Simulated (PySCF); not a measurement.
Isomers of C4H11ClSi2, from PBE0-D3(BJ)/def2-SVP geometry optimisation, gas phase in PySCF. One conformer each, no zero-point energy, no frequencies.

Question: Which isomer lies lowest at this level?
A. `[Cl:1][CH2:2][Si@@H:3]1[CH2:4][CH2:5][CH2:6][SiH2:7]1` with Cl1–C2–Si3–C4 56°, C2–Si3–C4–C5 -136°, Si3–C4–C5–C6 49°, C4–C5–C6–Si7 -55°, C5–C6–Si7–Si3 32°: A = 1995, B = 1002, C = 954.5 MHz, dipole 1.24 D
B. `[CH3:1][Si@H:2]1[CH2:3][Si@H:4]([CH2:5][Cl:6])[CH2:7]1` with C3–Si4–C5–Cl6 -51°: A = 2724, B = 862.8, C = 787.3 MHz, dipole 1.60 D
C. `[CH2:1]=[C:2]([CH3:3])[Si@H:4]([Cl:5])[CH2:6][SiH3:7]` with C1–C2–Si4–Cl5 127°, C2–Si4–C6–Si7 74°: A = 1664, B = 1072, C = 776.5 MHz, dipole 2.05 D

Answer: C. That is `CC(=C)[Si@@H](C[SiH3])Cl`, 8.0 kcal/mol below the next.

```json
{"SMILES": "C=C(C)[Si@H](Cl)C[SiH3]", "mapped SMILES": "[CH2:1]=[C:2]([CH3:3])[Si@H:4]([Cl:5])[CH2:6][SiH3:7]", "E (Eh)": "-1197.26018", "relative (kcal/mol)": "0.0", "relative (kJ/mol)": "0.0", "dipole (D)": "2.05"}
{"SMILES": "C[Si@H]1C[Si@H](CCl)C1", "mapped SMILES": "[CH3:1][Si@H:2]1[CH2:3][Si@H:4]([CH2:5][Cl:6])[CH2:7]1", "E (Eh)": "-1197.24736", "relative (kcal/mol)": "8.0", "relative (kJ/mol)": "33.7", "dipole (D)": "1.60"}
{"SMILES": "ClC[Si@@H]1CCC[SiH2]1", "mapped SMILES": "[Cl:1][CH2:2][Si@@H:3]1[CH2:4][CH2:5][CH2:6][SiH2:7]1", "E (Eh)": "-1197.23520", "relative (kcal/mol)": "15.7", "relative (kJ/mol)": "65.6", "dipole (D)": "1.24"}
```

As drawn, the lowest has a C=C bond outside aromatic rings, which the highest lacks; the highest has an Si–Si bond, which the lowest lacks.

Run times: 3 timed runs behind this (PBE0-D3(BJ)/def2-SVP geometry optimisation; inputs of 18 atoms) needed 54 s to 2.8 min of wall time each, on one thread of Arm Neoverse V1 or Arm Neoverse V2. The hosts were shared, so the times are rough.
